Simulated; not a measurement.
Compare A (`CC(=N)C[SiH3]`) with its isomer B (`C/N=C(\C)[SiH3]`).

Isolated molecules relaxed with PBE0-D4/def2-TZVP; ΔE leaves out vibrations. CCSD(T)/CBS is the MP2 limit (def2-TZVPP, def2-QZVPP) plus CCSD(T) − MP2 in def2-TZVPP, frozen cores. Functionals use def2-TZVPP. B3LYP here is the variant with VWN-RPA as its local correlation; programs differ in this. One conformer a species, not always the lowest.

A:

```xyz
14

C     0.780   -1.325    0.836
C     0.548    0.154    0.714
N     1.419    1.052    0.926
C    -0.826    0.568    0.287
Si   -0.985    0.639   -1.592
H     1.826   -1.549    1.047
H     0.485   -1.842   -0.081
H     0.164   -1.735    1.642
H     2.312    0.633    1.185
H    -1.038    1.570    0.667
H    -1.586   -0.121    0.667
H    -0.089    1.685   -2.145
H    -0.619   -0.675   -2.190
H    -2.392    0.946   -1.962
```

B:

```xyz
14

C    -0.709    0.463   -1.920
N     0.084   -0.433   -1.107
C     0.174   -0.207    0.142
C    -0.494    0.941    0.852
Si    1.228   -1.423    1.129
H    -0.706    0.116   -2.953
H    -1.750    0.515   -1.576
H    -0.311    1.485   -1.899
H    -0.171    1.898    0.430
H    -1.581    0.889    0.733
H    -0.271    0.948    1.920
H     1.785   -2.469    0.242
H     0.394   -2.040    2.199
H     2.327   -0.681    1.808
```

Question: Which isomer does CCSD(T)/CBS put lower? Give the gap. (Estimate.)

Answer: the program gave: A, by 14.3 kcal/mol.

Question: Give E(B) − E(A) in kcal/mol with CCSD/def2-TZVPP, CCSD(T)/def2-TZVPP, PBE-D4, B3LYP-D4, MP2/def2-TZVPP, B2PLYP, r2SCAN-D4. (An estimate is asked.)

Answer: the program gave: CCSD/def2-TZVPP 14.6, CCSD(T)/def2-TZVPP 14.3, PBE-D4 13.4, B3LYP-D4 13.4, MP2/def2-TZVPP 14.9, B2PLYP 13.7, r2SCAN-D4 14.4. None reverses the order clearly.

Largest T1 diagnostic: 0.012.

From PBE to PBE0 (25 % exact exchange), in def2-TZVPP and without D4, E(B) − E(A) moves by +1.1 kcal/mol.

Wall times of runs on species here (14 atoms): PBE-D4/def2-TZVPP single point (2 runs), 3.1 to 3.8 s each; PBE0-D4/def2-TZVPP single point (2 runs), 3.5 to 5.5 s each; r2SCAN-D4/def2-TZVPP single point (2 runs), 6 to 7.5 s each; MP2/def2-QZVPP single point (2 runs), 43 to 54 s each; PBE0-D4/def2-TZVP relaxation (2 runs), 47 to 54 s each; CCSD(T)/def2-TZVPP single point (2 runs), 4.8 to 5.3 min each. They ran on 4 threads of Arm Neoverse V1. The hosts were shared, and the program was a development build.
